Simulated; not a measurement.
One start relaxed at several levels (unnamed code in def2-TZVP; correlated levels with the program's default frozen cores; the program runs unrestricted): [CH2Cl]+, multiplicity 3.

```xyz
4

C     -0.1349     0.0231    -0.0169
Cl     1.4564    -0.0005     0.0066
H     -0.6784     0.9453     0.0128
H     -0.6430    -0.9680    -0.0025
```
Charge +1, spin multiplicity 3.

MP2 started from a stationary point reached with r2SCANh/def2-TZVP; CCSD(T) started from a stationary point reached with r2SCANh/def2-TZVP. Bonds are judged by distance (1.2 times the sum of covalent radii, 1.32 for bridging hydrogen, 1.5 where pieces are held stiffly; atoms across a flat four-ring of two O, N, S or halogen bridges, and doubly bridged s-block atoms, are not joined).

The multiplicity alone is fixed; the levels may sit in different spatial states.

| level | first stationary point | lowering from it (kcal/mol) | final structure | point group | C–Cl bonds (Å) | C–H bonds (Å) | lowest mode (cm⁻¹) | rough cost (core-s, shared machine) |
|---|---|---|---|---|---|---|---|---|
| r2SCANh | minimum | 0.0 | same bonds, pyramidal, angles summing to 348° | Cs | 1.650 | 1.104 | 541 | 90 |
| CAM-B3LYP | minimum | 0.0 | same bonds, pyramidal, angles summing to 350° | Cs | 1.651 | 1.101 to 1.102 | 497 | 80 |
| MP2 | minimum | 0.0 | same bonds, pyramidal, angles summing to 348° | Cs | 1.676 | 1.094 | 594 | 100 (from a pre-relaxed start) |
| CCSD(T) | minimum | 0.0 | same bonds, pyramidal, angles summing to 348° | Cs | (withheld) | (withheld) | (withheld) | 1000 (from a pre-relaxed start) |

### Question
Estimate the withheld CCSD(T) entries.

### Answer

- CCSD(T), C–Cl bonds (Å): 1.683
- CCSD(T), C–H bonds (Å): 1.100
- CCSD(T), lowest mode (cm⁻¹): 584

r2SCANh: At this level the state lies 61.8 kcal/mol above the end found at multiplicity 1.
r2SCANh, CAM-B3LYP: At the end point <S²> = 2.01.
CAM-B3LYP: At this level the state lies 67.4 kcal/mol above the end found at multiplicity 1.
MP2: At this level the state lies 75.6 kcal/mol above the end found at multiplicity 1.
MP2, CCSD(T): At the end point <S²> of the reference = 2.02.
CCSD(T): At this level the state lies 72.0 kcal/mol above the end found at multiplicity 1.
